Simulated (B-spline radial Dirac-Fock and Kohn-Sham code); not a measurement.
## Scattering functions of Ho²⁶⁺

System: Ho²⁶⁺, configuration [Kr] 4d5.

Model: configuration-average Dirac-Fock orbitals. Program: a radial B-spline solver. f₀ is the Fourier transform of the spherical electron density, S the Waller-Hartree incoherent function, and s = sin θ/λ. The electron scattering factor follows from the Mott-Bethe formula f_e = 0.023934 Å⁻¹·(Z − f₀)/s².

```tsv
s (Å⁻¹)	f₀	S	f_e (Å)
0	41.000	0.000	–
0.07	40.830	0.150	127.829
0.09	40.719	0.247	77.656
0.11	40.581	0.367	52.256
0.14	40.326	0.589	32.573
0.17	40.013	0.858	22.350
0.21	39.510	1.287	14.919
0.27	38.589	2.059	9.328
0.33	37.492	2.955	6.485
0.41	35.809	4.286	4.441
0.51	33.467	6.063	3.086
0.63	30.509	8.213	2.200
0.78	26.918	10.770	1.577
0.97	22.966	13.701	1.120
1.21	19.204	16.923	0.781
1.5	16.115	20.130	0.541
1.86	13.346	23.208	0.371
2.31	10.442	26.168	0.254
2.87	7.659	29.054	0.172
3.57	5.717	31.767	0.115
4.43	4.643	34.148	0.076
5.5	3.742	36.166	0.050
6.82	2.746	37.726	0.033
```

f₀ starts at the number of electrons, 41, and has fallen to half at s ≈ 1.13 Å⁻¹. The sum of ⟨r²⟩ over the electrons is 4.736 bohr². For an ion f_e diverges as s goes to zero, because of the net charge.

Values without a named source are computed, but for edge energies of neutral atoms, which are taken from tables.
